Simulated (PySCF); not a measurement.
Al2(mu-F)2(OH)4 (Al2F2H4O4), SMILES [F][Al]([OH])[OH].[Al]([OH])([OH])[F] (of the two monomers; the molecule is their bridged dimer), neutral, multiplicity 1. Atoms are numbered in the order given.

```xyz
12

Al    -0.0035    -1.4045     0.0000
Al     0.0035     1.4045     0.0000
F      0.0000     0.0000     1.1733
O      1.5349    -2.1109     0.0000
H      1.7076    -3.0551     0.0000
O     -1.4392    -2.2957     0.0000
H     -2.3448    -1.9784     0.0000
F      0.0000     0.0000    -1.1733
O      1.4392     2.2957     0.0000
H      2.3448     1.9784     0.0000
O     -1.5349     2.1109     0.0000
H     -1.7076     3.0551     0.0000
```
Charge 0, spin multiplicity 1.

The structure is a stationary point at B3LYP-D3(BJ)/def2-SVP. The isomer is the one that the SMILES or the coordinates give; other isomers of the formula were not compared. Other conformers were not sampled.

Two levels are set side by side: PBE/pcSseg-1 (PySCF) and PBE0/pcSseg-1 (PySCF). GIAO shifts against CFCl3 (¹⁹F), H2O (¹⁷O), TMS (¹H) at the same level; non-relativistic, no solvent, atoms listed together averaged. Differences are taken from unrounded values.

```csv
quantity,PBE0,PBE,PBE minus PBE0
"δ(¹⁹F) of F3, F8 (ppm)",-195.4,-216.2,-20.8
```

Rough cost on one machine, each run with all the roots and properties that it gave: PBE0 against PBE within a factor of 2.
